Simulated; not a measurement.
`C[SiH2]C(F)Br` + `C=N` → `C=N[SiH2]C` + `FCBr`  (ligand exchange at the Si–C bond)

Isolated molecules relaxed with PBE0-D4/def2-TZVP; ΔE leaves out vibrations. CCSD(T)/CBS adds triple-zeta CCSD(T) − MP2 to the extrapolated MP2 energy (def2 sets, frozen cores). This one scheme is used for every species. Functionals use def2-TZVPP. B3LYP here is the variant with VWN-RPA as its local correlation; programs differ in this. For Br outer-core shells are correlated without core-valence functions, which leaves a few kJ/mol of doubt a bond. Scalar relativity is left out up to krypton. One conformer a species, not always the lowest.

Q: Is it downhill or uphill in electronic energy at CCSD(T)/CBS, and by how much? (Best estimate.)

A: The calculation gave: Downhill: ΔE = -47.9 kJ/mol.

Q: What do these levels give: r2SCAN-D4, PBE0-D4, ωB97X-V, ωB97M-V, PBE, r2SCAN, PBE0, B3LYP, CCSD/def2-TZVPP, MP2/def2-QZVPP, SCS-MP2/def2-QZVPP, CCSD/CBS(def2)? (Estimate.)

A: Computed: r2SCAN-D4 -50.5, PBE0-D4 -48.7, ωB97X-V -49.6, ωB97M-V -48.9, PBE -47.7, r2SCAN -51.2, PBE0 -51.4, B3LYP -56.9, CCSD/def2-TZVPP -51.6, MP2/def2-QZVPP -53.2, SCS-MP2/def2-QZVPP -54.7, CCSD/CBS(def2) -50.3 kJ/mol.

Largest T1 diagnostic among the species: 0.012.

From PBE to PBE0 (25 % exact exchange), in def2-TZVPP and without D4, ΔE moves by −3.7 kJ/mol. The D4 term adds +4.8 kJ/mol with B3LYP and +2.7 kJ/mol with PBE0; it sums over pairs of atoms, weighted by their polarisabilities, and B3LYP, whose exchange is more repulsive, gets the larger term.

Wall times of runs on species here (5 to 11 atoms): PBE0-D4/def2-TZVPP single point (4 runs), 0.8 to 6.5 s each on 2 to 4 threads; CCSD(T)/def2-QZVPP single point, 21 s on 2 threads. The processor was AMD EPYC 7R13 (where recorded). Some hosts were shared with other jobs. The program was a development build.
